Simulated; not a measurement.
Reactions of `[OH][Zr]([F])([F])[Cl]`.

Computed with an electronic-structure code on PBE0-D4/def2-TZVP structures; ΔE is electronic, products minus reactants. CCSD(T)/CBS adds triple-zeta CCSD(T) − MP2 to the extrapolated MP2 energy (def2 sets, frozen cores). This one scheme is used for every species. Functionals use def2-TZVPP. Elements past krypton have def2 core potentials. For Se, Zr outer-core shells are correlated without core-valence functions, which leaves a few kJ/mol of doubt a bond. Scalar relativity is left out up to krypton. One conformer a species, not always the lowest. Close contacts that the SMILES don't draw, and that count in the energies: H···Zr 2.72 Å in `C[Se][Zr]([F])([F])[Cl]`; H···Zr 2.61 Å in `C[S][Zr]([F])([F])[Cl]`.

```
                                                                    reaction  PBE0-D4 (kcal/mol)  MP2/CBS(def2) (kcal/mol)  ωB97M-V (kcal/mol)  CCSD(T)/CBS(def2) (kcal/mol)
              `[OH][Zr]([F])([F])[Cl]` + H–F → `[F][Zr]([F])([F])[Cl]` + H₂O                -9.9                      -8.1               -10.0                          -8.8
             `[OH][Zr]([F])([F])[Cl]` + H₂S → `[OH][Zr]([F])([F])[SH]` + HCl                16.6                      17.0                17.6                          17.0
`[OH][Zr]([F])([F])[Cl]` + `C[Se]CC=S` → `C[Se][Zr]([F])([F])[Cl]` + `OCC=S`                19.3                      23.9                21.5                          22.0
            `[OH][Zr]([F])([F])[Cl]` + CH₄ → `[CH3][Zr]([OH])([F])[F]` + HCl                50.3                      51.0                50.3                          49.7
     `[OH][Zr]([F])([F])[Cl]` + `N=C=O` → `O=C=[N][Zr]([OH])([F])[Cl]` + H–F                10.6                       7.9                12.1                           9.0
              `[OH][Zr]([F])([F])[Cl]` + H–F → `[OH][Zr]([F])([F])[F]` + HCl                -3.1                      -1.6                -4.6                          -2.7
        `[OH][Zr]([F])([F])[Cl]` + CH₃NH₂ → `C[NH][Zr]([OH])([F])[Cl]` + H–F                25.3                      22.9                27.1                          24.0
           `[OH][Zr]([F])([F])[Cl]` + CH₃SH → `C[S][Zr]([F])([F])[Cl]` + H₂O                10.3                       9.3                12.9                          10.4
             `[OH][Zr]([F])([F])[Cl]` + H₂O → `[OH][Zr]([OH])([F])[F]` + HCl                 8.7                       8.4                 7.3                           7.9
           `[OH][Zr]([F])([F])[Cl]` + H₂Se → `[F][Zr]([F])([Cl])[SeH]` + H₂O                 8.1                       7.3                10.9                           8.3
```

Largest T1 diagnostic: 0.018, for `N=C=O`.

Wall-clock times of runs on species here (2 to 11 atoms): PBE0-D4/def2-TZVPP single point (22 runs), 0.15 to 7 s each on 2 to 4 threads, plus one NVIDIA H100 GPU for 3 of the runs; wB97M-V/def2-TZVPP single point (22 runs), 0.55 to 23 s each on 2 to 4 threads, plus one NVIDIA H100 GPU for 3 of the runs; CCSD(T)/def2-TZVPP single point (21 runs), 0.25 s to 5.9 min each on 2 to 4 threads, plus one NVIDIA H100 GPU for 4 of the runs; PBE0-D4/def2-TZVP vibrational analysis (21 runs), 0.8 s to 2.2 min each on 2 to 4 threads, plus one NVIDIA H100 GPU for 5 of the runs. They ran on various AMD EPYC, Arm Neoverse and Intel Xeon processors (where recorded). Some hosts and some GPUs were shared with other jobs. The program was a development build.
